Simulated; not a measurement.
All-electron atom: Ni3+ in [Ar] 3d7.

All-electron calculation, scalar-relativistic Kohn-Sham, PBE, spin-polarised, spherical densities, point nucleus; open shells are filled with parallel spins first. Program: a radial shooting solver on a logarithmic mesh with Libxc functionals.

Energy parts (eV):
total: -41314.353
kinetic: 41890.890
electron-nucleus: -98178.525
Hartree: 16668.076
exchange-correlation: -1694.794

Orbitals (lengths in bohr, moments of r in powers of bohr; r(max) is where P^2 peaks; r(90%) holds 90 % of the orbital's charge):
orbital,occ.,eigenvalue (eV),<r^2>,r(90%),r(max)
1s up,1,-8252.223,0.003935,0.0966,0.03540
1s down,1,-8252.229,0.003935,0.0966,0.03540
2s up,1,-1022.796,0.07088,0.380,0.2046
2s down,1,-1020.979,0.07070,0.379,0.2045
2p up,3,-885.4151,0.05698,0.353,0.1649
2p down,3,-884.0492,0.05681,0.352,0.1648
3s up,1,-152.1196,0.6221,1.10,0.6380
3s down,1,-148.4378,0.6261,1.10,0.6388
3p up,3,-112.2183,0.6931,1.18,0.6445
3p down,3,-108.6052,0.7006,1.19,0.6458
3d up,5,-48.5131,0.9968,1.50,0.6176
3d down,2,-45.0831,1.053,1.54,0.6230
4s up,0,-33.9434,5.025,3.07,1.873
4s down,0,-32.8332,5.188,3.12,1.902
4p up,0,-25.8168,6.664,3.55,2.148
4p down,0,-24.9327,6.924,3.62,2.183

The highest occupied level is 3d down at -45.083 eV. Spin moment in Bohr magnetons: 3.

The calculation behind this needed 0.23 s of wall time on one thread (processor not recorded).
